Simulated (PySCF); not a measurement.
Al2(mu-OMe)2(Cl)4 (C₂H₆Al₂Cl₄O₂), SMILES C[O][Al]([Cl])[Cl].C[O][Al]([Cl])[Cl] (of the two monomers; the molecule is their bridged dimer), neutral, multiplicity 1.

The structure is a stationary point at PBE-D3(BJ)/def2-SVP. The isomer is the one that the SMILES or the coordinates give; other isomers of the formula were not compared. The values are those of a single conformer.

Two levels are set side by side: PBE/def2-SVP (PySCF) and M06-2X/def2-SVP (PySCF). Same geometry, gas phase. Differences are taken from unrounded values.

```json
[
 {"quantity": "orbital gap (eV)", "M06-2X": "10.70"},
 {"quantity": "highest occupied level (eV)", "M06-2X": "-10.24"},
 {"quantity": "lowest empty level (eV)", "M06-2X": "0.47"},
 {"quantity": "mean polarisability (bohr³)", "M06-2X": "94.1"}
]
```

Task: What does PBE give, and how far is it from M06-2X? (The exact figures need the calculation; the answer reports its results.)

Result: 
```
quantity                       PBE  PBE minus M06-2X
---------------------------  -----  ----------------
orbital gap (eV)              6.26             -4.44
highest occupied level (eV)  -7.38              2.86
lowest empty level (eV)      -1.12             -1.58
mean polarisability (bohr³)  100.4               6.3
```

PBE's occupied levels lie high since its potential decays too fast outside the molecule; exact exchange lowers them and widens the gap. Loosely held outer electrons make PBE densities more polarisable. Differences between two approximate levels are no errors against the true value.

Rough cost on one machine, each run with all the roots and properties that it gave: M06-2X against PBE about 3 times.
